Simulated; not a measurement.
A geometry optimisation was started from the structure below. ZrI4 (intended: SMILES [I][Zr]([I])([I])[I]), all coordinates scaled by 0.88.

```xyz
5

Zr     0.0079    -0.0042     0.0027
I      1.9390    -0.5688    -1.4067
I      0.7322     0.3599     2.3244
I     -1.0470     2.0470    -0.8472
I     -1.6320    -1.8339    -0.0732
```
Charge 0, spin multiplicity 1.

Calculation: PBE0/def2-TZVP with def2 ECPs, restricted as run.

After 4 energy evaluations the energy has fallen by 36.1 kcal/mol and the intended bonds are there. The end point (Td): minimum.

Final geometry:
Bond lengths (Å): Zr1–I2 2.678, Zr1–I3 2.678, Zr1–I4 2.678, Zr1–I5 2.678; angles (°): I2–Zr1–I3 109.5, I2–Zr1–I4 109.5, I2–Zr1–I5 109.5, I3–Zr1–I4 109.5, I3–Zr1–I5 109.5, I4–Zr1–I5 109.5.

Bonds are judged by distance (1.2 times the sum of covalent radii, 1.32 for bridging hydrogen, 1.5 where pieces are held stiffly; atoms across a flat four-ring of two O, N, S or halogen bridges, and doubly bridged s-block atoms, are not joined).
